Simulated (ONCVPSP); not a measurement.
**Pseudopotential generation for La: ONCV, PBE, fully relativistic.**

La, optimised norm-conserving Vanderbilt (ONCV), made with ONCVPSP 4.0.1 (PBE, fully relativistic). Core [Kr] 4d10 5s2, reference 5p6 5d1 6s1.5 6p0.5. Waves: 6s: rc 3.50 bohr, ncon 5, nbas 10, qcut 2 1/bohr, 1 projector; 5p+6p: rc 3.05 bohr, ncon 4, nbas 7, qcut 4.7 1/bohr, 2 projectors; 5d: rc 3.15 bohr, ncon 4, nbas 8, qcut 6 1/bohr, 2 projectors, debl 1 Ha; f scattering state at 0.2 Ha: rc 3.05 bohr, ncon 3, nbas 7, qcut 3.4 1/bohr, 2 projectors, debl 0.4 Ha. Local part: polynomial inside 2.25 bohr (lpopt 2, dvloc0 0 Ha). Core correction: Teter function fitted to the true core (icmod 2), fcfact 0.45.

Open shells are filled in proportion to 2j + 1.

All-electron outer shells of the reference configuration (PBE, scalar-relativistic, ld1.x):

```tsv
shell	level (eV)	outermost node (bohr)	outermost maximum (bohr)
5s	-39.49	0.77	1.41
5p	-22.96	0.83	1.58
6s	-3.99	1.86	3.79
5d	-3.54	0.95	2.21
6p	-1.61	2.20	4.93
```

Problem. Is a potential produced?

Solution. No. ONCVPSP 4.0.1 stopped with "ERROR pspot: first pseudo wave function has node, program will stop": the optimised pseudo-wave of the first projector has a node, so the radial equation cannot be inverted for a potential. It happened in the s channel.

Cost: the ONCVPSP run behind this lasted 0.6 s of wall time on one thread (processor not recorded).
